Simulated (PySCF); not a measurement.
Match the calculated data to a structure.

All candidates are C3H11NSi2.

* Triplet: lowest triplet excitation (Tamm–Dancoff): 5.69 eV [TDA CAM-B3LYP/def2-SVPD]
* Valence photoelectron: vertical ionisation energy: 9.17 eV [ΔSCF CAM-B3LYP/def2-SVPD]
* UV, first state: lowest singlet excitation: 6.21 eV (200 nm, f = 0.013) [TDDFT CAM-B3LYP/def2-SVPD]
* UV, strongest line: among the 10 lowest singlet transitions: S7 at 7.44 eV (167 nm, f = 0.183) [TDDFT CAM-B3LYP/def2-SVPD]
* XPS: Si2p3/2 105.9, Si2p3/2 106.1, C1s 289.7, C1s 289.8, C1s 290.4, N1s 404.4, Si1s 1845.5, Si1s 1845.9 eV [ΔSCF SCAN, pcX-2 on the ionised atom, pcseg-1 elsewhere, spin-free X2C, 2p3/2 from a spin–orbit splitting computed afterwards within the 2p shell]
* 13C NMR: chemical shifts (computed TMS as zero) by class: 25.5 (1 C), 21.3 (1 C), 11.4 (1 C) ppm [GIAO PBE0/pcSseg-1]
* 1H NMR: chemical shifts (computed TMS as zero) by class: 5.17 (1 H), 3.72 (1 H), 3.58 (1 H), 2.20 (1 H), 1.51 (1 H), 1.39 (1 H), 1.23 (1 H), 0.34 (1 H), 0.10 (1 H), -0.04 (2 H) ppm [GIAO PBE0/pcSseg-1]
* Rotational structure: rotational constants A, B, C: 2.948, 2.020, 1.473 GHz [PBE0-D3(BJ)/def2-SVP]

The electronic properties come from PySCF, for the isolated species, density fitting. Levels stand in brackets. The structure is a single PBE0-D3(BJ)/def2-SVP conformer in the gas phase; no vibrational or solvent corrections. NMR classes are plain means over equivalent atoms (diastereotopic ones count apart unless rotation or inversion swaps them), as if these changed places fast.

Problem. Which candidate is it?
A. `[SiH3]N([SiH3])C1CC1`
B. `C=C(C)[SiH2]N[SiH3]`
C. `N[Si@H]1CCC[SiH2]1`
D. `C[C@@H]1C[SiH2]N[SiH2]1`
E. `C=CC[SiH2][SiH2]N`

Solution. C. It is `N[Si@H]1CCC[SiH2]1`. Numbering: `[NH2:1][Si@H:2]1[CH2:3][CH2:4][CH2:5][SiH2:6]1`. Its formula, C3H11NSi2, gives 1 degree of unsaturation: 1 ring and 0 π bonds in the structure found. 3 carbons fall into 3 classes; from least to most shielded: ring CH2 carbon [C4] (25.5 ppm), ring sp3 carbon bound to silicon [C3] (21.3 ppm), ring sp3 carbon bound to silicon [C5] (11.4 ppm). Hydrogen classes from least to most shielded: 1 H on an SiH silicon, Si2 (5.17 ppm), 1 H on an SiH2 silicon, Si6 (3.72 ppm), 1 H on an SiH2 silicon, Si6 (3.58 ppm), 1 H on a ring CH2 carbon, C4 (2.20 ppm), 1 H on a ring CH2 carbon, C4 (1.51 ppm), 1 H on an sp3 carbon bound to silicon, C5 (1.39 ppm), 1 H on an sp3 carbon bound to silicon, C3 (1.23 ppm), 1 H on an sp3 carbon bound to silicon, C5 (0.34 ppm), 1 H on an sp3 carbon bound to silicon, C3 (0.10 ppm), 2 H on a silicon-bound nitrogen, N1 (-0.04 ppm). The core levels belong to: Si2p3/2 105.9 eV, SiH2 silicon [Si6]; Si2p3/2 106.1 eV, SiH silicon [Si2]; C1s 289.7 eV, sp3 carbon bound to silicon [C3]; C1s 289.8 eV, sp3 carbon bound to silicon [C5]; C1s 290.4 eV, ring CH2 carbon [C4]; N1s 404.4 eV, silicon-bound nitrogen [N1]; Si1s 1845.5 eV, SiH2 silicon [Si6]; Si1s 1845.9 eV, SiH silicon [Si2]. The first electron is taken from the HOMO, whose largest Löwdin shares are 0.28 on the SiH2 silicon, 0.26 on the SiH silicon, 0.11 on an sp3 carbon bound to silicon and 0.10 on an sp3 carbon bound to silicon. The optimised geometry has point group C1 and is an asymmetric top.

The others, at the same levels:
- `C[C@@H]1C[SiH2]N[SiH2]1` fails: its computed lowest triplet excitation (Tamm–Dancoff) is 5.94 eV (against 5.69 eV), strongest line among the 10 lowest singlet transitions is S8 at 8.06 eV (154 nm, f = 0.054) (against S7 at 7.44 eV) and rotational constant A is 3.405 GHz (against 2.948 GHz).
- `C=C(C)[SiH2]N[SiH3]` fails: its computed core binding energies are Si2p3/2 106.6, Si2p3/2 107.0, C1s 289.9, C1s 289.9, C1s 290.7, N1s 404.1, Si1s 1846.5, Si1s 1846.9 eV, rotational constant A is 4.491 GHz (against 2.948 GHz) and smallest rotational constant is 0.996 GHz (against 1.473 GHz).
- `C=CC[SiH2][SiH2]N` fails: its computed lowest singlet excitation is 5.98 eV (207 nm, f = 0.004) (against 6.21 eV), vertical ionisation energy is 8.88 eV (against 9.17 eV) and lowest triplet excitation (Tamm–Dancoff) is 4.21 eV (against 5.69 eV).
- `[SiH3]N([SiH3])C1CC1` fails: it has 2 carbon classes against 3; its computed 13C shifts are 29.6 (1 C), 9.9 (2 C) ppm, 1H shifts are 4.60 (6 H), 2.19 (1 H), 0.67 (2 H), 0.54 (2 H) ppm and rotational constant A is 2.561 GHz (against 2.948 GHz).

Each candidate is one conformer, not necessarily the lowest. Dipoles, sizes and rotational constants follow the conformer. The torsions of the flexible species, by atom-mapped SMILES:
- `[CH2:1]=[C:2]([CH3:3])[SiH2:4][NH:5][SiH3:6]`: C1–C2–Si4–N5 -2°, C2–Si4–N5–Si6 -83°
- `[CH2:1]=[CH:2][CH2:3][SiH2:4][SiH2:5][NH2:6]`: C1–C2–C3–Si4 106°, C2–C3–Si4–Si5 171°, C3–Si4–Si5–N6 -58°, H–N6–Si5–Si4 -56°, H–N6–Si5–Si4 166°
- `[SiH3:1][N:2]([SiH3:3])[CH:4]1[CH2:5][CH2:6]1`: Si1–N2–C4–C5 -131°

The conformers of `N[Si@H]1CCC[SiH2]1` and `C[C@@H]1C[SiH2]N[SiH2]1` aren't listed.

Cost: 11 timed runs behind this (inputs of 17 atoms) took 21 s to 4.9 min of wall time each (median 2.2 min), on one thread (processor not recorded). Of these: PBE0/pcSseg-1 NMR shielding (2 runs), 21 to 40 s each; PBE0-D3(BJ)/def2-SVP geometry optimisation (4 runs), 41 s to 2.8 min each; TDDFT CAM-B3LYP/def2-SVPD (3 runs), 2.2 to 4.9 min each. The times give a sense of scale, and aren't a controlled comparison.
